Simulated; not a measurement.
Effect of the nuclear size on the rutherfordium ion Rf+, [Rn] 5f14 6d1 7s2. Calculated with a radial shooting solver on a logarithmic mesh with Libxc functionals: Dirac Kohn-Sham, exchange-only LDA, spin-unpolarised, spherical densities, finite nucleus; open shells fill j = l - 1/2 first; Fermi nuclear charge, rms radius 5.95 fm. The rms radius is varied about that value; shifts are against it.

rms radius (fm)  total energy shift (eV)  density at nucleus (e/bohr^3)  1s1/2 shift (meV)  2s1/2 shift (meV)  6s1/2 shift (meV)  6p1/2 shift (meV)  7s1/2 shift (meV)  6d3/2 shift (meV)  7p1/2 (empty) shift (meV)
5.09                                -324                      1.928e+07            -120000             -23200              -86.4              -2.92              -7.21               5.25                       1.66
5.7687                             -70.3                      1.753e+07             -26000              -5030              -18.7             -0.641              -1.56               1.14                      0.360
5.9532                                 0                      1.711e+07              0.000              0.000              0.000              0.000              0.000              0.000                      0.000
6.5068                               214                      1.599e+07              79300              15300               56.9               1.97               4.75              -3.47                      -1.09
6.9295                               380                      1.523e+07             141000              27200                101               3.53               8.44              -6.16                      -1.94

Slopes of the eigenvalues against <r^2> in GHz/fm^2, as finite differences over the two radii next to the reference (eigenvalue slopes, not the field-shift constants of lines): 1s1/2 2810000, 2s1/2 542000, 6s1/2 2020, 6p1/2 69.8, 7s1/2 168, 6d3/2 -123, 7p1/2 (empty) -38.8.

Cost: 5 timed runs behind this needed 0.21 s of wall time each, on one thread (processor not recorded).
